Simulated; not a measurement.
Reaction (silylene formation by 1,1-elimination): `C#C[Si](N)(O)S` → `C#CN` + `O[Si]S`

Gas-phase electronic energies from the program, PBE0-D4/def2-TZVP geometries. CBS: MP2 limit from def2 TZ/QZ plus the TZ coupled-cluster correction, frozen cores. This one scheme is used for every species. Functionals use def2-TZVPP. One conformer a species, not always the lowest.

CCSD(T)/CBS gives +316.6 kJ/mol.

Question: Another level gave +292.2 kJ/mol. Which?
A. B97M-V/def2-TZVPP
B. RPA@PBE/def2-TZVPP
C. revPBE/def2-TZVPP
D. LC-ωPBE/def2-TZVPP

Answer: B. RPA@PBE/def2-TZVPP 292.2, B97M-V 304.4, revPBE 249.9, LC-ωPBE 310.3 kJ/mol.

Question: What do rigid-rotor, harmonic-oscillator terms from PBE0-D4/def2-TZVP frequencies (298.15 K, 1 bar) make of the CCSD(T)/CBS value? (Best estimate.)

Answer: the program gave: ΔZPE = -5.9 kJ/mol, ΔH = +311.5 kJ/mol, ΔS = 157 J/(mol·K), ΔG = +264.6 kJ/mol.

Largest T1 diagnostic among the species: 0.015.

The D4 term adds +20.1 kJ/mol with B3LYP and +11.2 kJ/mol with PBE0; it sums over pairs of atoms, weighted by their polarisabilities, and B3LYP, whose exchange is more repulsive, gets the larger term. From r2SCAN to r2SCAN0 (25 % exact exchange), in def2-TZVPP and without D4, ΔE moves by +7.5 kJ/mol.

CCSD(T)/CBS has its own doubt, a few kJ/mol and more with outer-core shells, so smaller differences from it don't rank the levels.

B3LYP here is the variant with VWN-RPA as its local correlation; programs differ in this.

Wall-clock times of runs on species here (5 to 11 atoms): PBE0-D4/def2-TZVPP single point (3 runs), 0.6 to 4.3 s each; B97M-V/def2-TZVPP single point (3 runs), 1.4 to 13 s each; CCSD(T)/def2-TZVPP single point (3 runs), 3.3 s to 4.9 min each; PBE0-D4/def2-TZVP vibrational analysis (3 runs), 15 s to 3.8 min each. They ran on 2 to 4 threads of Arm Neoverse V1 (where recorded). Some hosts were shared with other jobs. The program was a development build.
